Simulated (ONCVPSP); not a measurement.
# Building the ONCV potential for iodine (PBE, scalar-relativistic).

Input for ONCVPSP 4.0.1:

```
# ATOM AND REFERENCE CONFIGURATION
# atsym  z   nc   nv     iexc    psfile
  I 53.00    8    3        4      upf
#
#   n    l    f
    1    0    2.00
    2    0    2.00
    2    1    6.00
    3    0    2.00
    3    1    6.00
    3    2   10.00
    4    0    2.00
    4    1    6.00
    4    2   10.00
    5    0    2.00
    5    1    4.00
#
# PSEUDOPOTENTIAL AND OPTIMIZATION
# lmax
    2
#
#   l,   rc,      ep,       ncon, nbas, qcut
    0    1.35    0.00    4    8    4.00
    1    2.10    0.00    3    6    4.20
    2    1.20    0.00    4    9   14.70
#
# LOCAL POTENTIAL
# lloc, lpopt,  rc(5),   dvloc0
    4    5    0.85    6.00
#
# VANDERBILT-KLEINMAN-BYLANDER PROJECTORs
# l, nproj, debl
    0    3    3.90
    1    2    1.10
    2    1    1.50
#
# MODEL CORE CHARGE
# icmod, fcfact, rcfact
    3    4.75    1.65
#
# LOG DERIVATIVE ANALYSIS
# epsh1, epsh2, depsh
   -4.00    5.00    0.02
#
# OUTPUT GRID
# rlmax, drl
    6.00    0.01
#
# TEST CONFIGURATIONS
# ncnf
    4
# nvcnf
#   n    l    f
    3
    4    2   10.00
    5    0    2.00
    5    1    5.00
#
    3
    4    2   10.00
    5    0    2.00
    5    1    3.00
#
    3
    4    2   10.00
    5    0    2.00
    5    1    2.00
#
    3
    4    2   10.00
    5    0    2.00
    5    1    1.00
#
```

Command:

```bash
oncvpsp.x < I.dat > I.out
```

Resulting log (shortened: citation, most of the input echo, consistency checks and plot data are left out):

```
ONCVPSP  (Optimized Norm-Conservinng Vanderbilt PSeudopotential)
scalar-relativistic version 4.0.1

#   n    l    f        energy (Ha)
    1    0    2.00    -1.2125351E+03
    2    0    2.00    -1.8763889E+02
    2    1    6.00    -1.6844431E+02
    3    0    2.00    -3.8153273E+01
    3    1    6.00    -3.1933911E+01
    3    2   10.00    -2.2622277E+01
    4    0    2.00    -6.9883253E+00
    4    1    6.00    -5.0394691E+00
    4    2   10.00    -2.1981276E+00
    5    0    2.00    -9.6468162E-01
    5    1    4.00    -5.6407253E-01

Reference configufation results
  iterations    25
  all-electron total energy (Ha)   -7.11598780D+03

Begin loop to  construct optimized pseudo wave functions
and semi-local pseudopoentials for all angular momenta

   Wellstate for l =  0  n =  7
     eigenvalue =   2.9353
     asymptotic potential =   3.4353
     half-point radius =  2.8806

   Wellstate for l =  0  n =  8
     eigenvalue =   6.8353
     asymptotic potential =   7.3353
     half-point radius =  2.7131

Calculating optimized projector #   1

 for l=   0

    Fraction of norm inside rc  0.164091
    Optimizing pswf for qcut=   3.99 a_B^-1,  ecut=   7.96 Ha

optimize: ERROR ps0norm > uunorm, code will stop
```

The run stopped because the continuity conditions at rc already need more norm inside rc than the all-electron wave has, so norm conservation cannot be met.

The run took about 0.4 s on one core of a shared server CPU.
